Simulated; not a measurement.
Ne2+, 8 electrons, occupied as [He] 2s2 2p3 3d1 (not the ground configuration). All-electron calculation, scalar-relativistic Kohn-Sham, MS2 meta-GGA, spin-polarised, spherical densities, finite nucleus; open shells are filled with parallel spins first; meta-GGA in the generalised Kohn-Sham scheme; Fermi nuclear charge, rms radius 3.0055 fm. Program: a radial shooting solver on a logarithmic mesh with Libxc functionals.

Normalised radial functions P(r) = r R(r), r in bohr:

| r | 1s up | 2p up | 3d up |
|---|---|---|---|
| 0.007247 | 0.4129 | 0.0018 | 0.0000 |
| 0.008171 | 0.4611 | 0.0023 | 0.0000 |
| 0.009213 | 0.5143 | 0.0029 | 0.0000 |
| 0.01039 | 0.5729 | 0.0037 | 0.0000 |
| 0.01181 | 0.6418 | 0.0048 | 0.0000 |
| 0.01331 | 0.7126 | 0.0060 | 0.0000 |
| 0.01501 | 0.7897 | 0.0075 | 0.0000 |
| 0.01692 | 0.8733 | 0.0095 | 0.0000 |
| 0.01923 | 0.9696 | 0.0121 | 0.0000 |
| 0.02169 | 1.0665 | 0.0152 | 0.0000 |
| 0.02445 | 1.1694 | 0.0190 | 0.0000 |
| 0.02757 | 1.2779 | 0.0238 | 0.0000 |
| 0.03133 | 1.3986 | 0.0302 | 0.0001 |
| 0.03533 | 1.5151 | 0.0376 | 0.0001 |
| 0.03983 | 1.6332 | 0.0467 | 0.0001 |
| 0.04491 | 1.7505 | 0.0579 | 0.0002 |
| 0.05104 | 1.8720 | 0.0726 | 0.0002 |
| 0.05755 | 1.9788 | 0.0894 | 0.0003 |
| 0.06489 | 2.0751 | 0.1098 | 0.0005 |
| 0.07316 | 2.1565 | 0.1342 | 0.0007 |
| 0.08249 | 2.2186 | 0.1632 | 0.0009 |
| 0.09375 | 2.2583 | 0.2000 | 0.0013 |
| 0.1057 | 2.2662 | 0.2405 | 0.0018 |
| 0.1192 | 2.2416 | 0.2874 | 0.0025 |
| 0.1344 | 2.1820 | 0.3410 | 0.0035 |
| 0.1527 | 2.0783 | 0.4055 | 0.0049 |
| 0.1722 | 1.9443 | 0.4729 | 0.0066 |
| 0.1942 | 1.7773 | 0.5474 | 0.0089 |
| 0.2189 | 1.5837 | 0.6274 | 0.0121 |
| 0.2488 | 1.3571 | 0.7166 | 0.0164 |
| 0.2805 | 1.1359 | 0.8013 | 0.0218 |
| 0.3163 | 0.9174 | 0.8840 | 0.0287 |
| 0.3566 | 0.7118 | 0.9608 | 0.0376 |
| 0.4053 | 0.5162 | 1.0311 | 0.0495 |
| 0.457 | 0.3624 | 1.0811 | 0.0635 |
| 0.5152 | 0.2420 | 1.1108 | 0.0803 |
| 0.5809 | 0.1524 | 1.1159 | 0.1005 |
| 0.6603 | 0.0862 | 1.0909 | 0.1261 |
| 0.7444 | 0.0466 | 1.0379 | 0.1543 |
| 0.8394 | 0.0231 | 0.9580 | 0.1865 |
| 0.9464 | 0.0104 | 0.8550 | 0.2226 |
| 1.067 | 0.0042 | 0.7352 | 0.2626 |
| 1.213 | 0.0014 | 0.5983 | 0.3113 |
| 1.367 | 0.0004 | 0.4710 | 0.3610 |
| 1.542 | 0.0001 | 0.3531 | 0.4111 |
| 1.738 | 0.0000 | 0.2507 | 0.4595 |
| 1.976 | 0.0000 | 0.1627 | 0.5059 |
| 2.228 | 0.0000 | 0.1013 | 0.5421 |
| 2.511 | 0.0000 | 0.0588 | 0.5667 |
| 2.832 | 0.0000 | 0.0314 | 0.5733 |
| 3.218 | 0.0000 | 0.0145 | 0.5548 |
| 3.629 | 0.0000 | 0.0063 | 0.5116 |
| 4.091 | 0.0000 | 0.0024 | 0.4464 |
| 4.613 | 0.0000 | 0.0008 | 0.3669 |
| 5.243 | 0.0000 | 0.0002 | 0.2771 |
| 5.911 | 0.0000 | 0.0000 | 0.1977 |
| 6.665 | 0.0000 | 0.0000 | 0.1299 |
| 7.515 | 0.0000 | 0.0000 | 0.0776 |
| 8.541 | 0.0000 | 0.0000 | 0.0398 |
| 9.63 | 0.0000 | 0.0000 | 0.0188 |
| 10.86 | 0.0000 | 0.0000 | 0.0078 |

1s up: eigenvalue -910.57 eV, 0 radial nodes, <r> = 0.158 bohr, 90 % of the charge inside 0.282 bohr. 2p up: eigenvalue -74.791 eV, 0 radial nodes, <r> = 0.747 bohr, 90 % of the charge inside 1.24 bohr. 3d up: eigenvalue -11.490 eV, 0 radial nodes, <r> = 3.21 bohr, 90 % of the charge inside 4.92 bohr.

The run behind this needed 0.09 s (wall time) on one thread (processor not recorded).
